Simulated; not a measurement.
Correlation energies from several functionals, in hartree. Species: Bi [Hg] 6p3; He+ 1s1; Ag [Kr] 4d10 5s1. All-electron calculation, non-relativistic Kohn-Sham, exchange-only B88, spin-polarised, spherical densities, point nucleus. Program: a radial shooting solver on a logarithmic mesh with Libxc functionals. Every spin shell is full or empty, so the densities are truly spherical. Functionals are evaluated on that one density, not self-consistently.

| functional | Bi | He+ | Ag |
|---|---|---|---|
| PW92 | -8.6250 | -0.029382 | -4.4387 |
| VWN5 | -8.6602 | -0.029324 | -4.4584 |
| PZ | -8.6312 | -0.029505 | -4.4362 |
| Wigner | -4.4144 | 0 | -2.4899 |
| PBE | -5.0884 | -0.0060707 | -2.4696 |
| PBEsol | -5.6943 | -0.0083438 | -2.7974 |
| LYP | -4.4747 | 0 | -2.3632 |
| P86 | -5.7191 | 0.0024152 | -2.7989 |
| AM05 | -8.1337 | -0.025662 | -4.1302 |
| OP (B88) | -4.3834 | 0 | -2.2924 |
| TPSS | -5.0838 | 0 | -2.4705 |
| revTPSS | -5.1275 | 0 | -2.5015 |
| B95 | -6.3061 | 0 | -2.9925 |
| Tao-Mo | -4.9732 | 0 | -2.3833 |

Run times: 3 timed runs behind this needed 0.06 to 0.35 s of wall time each, on one thread (processor not recorded).
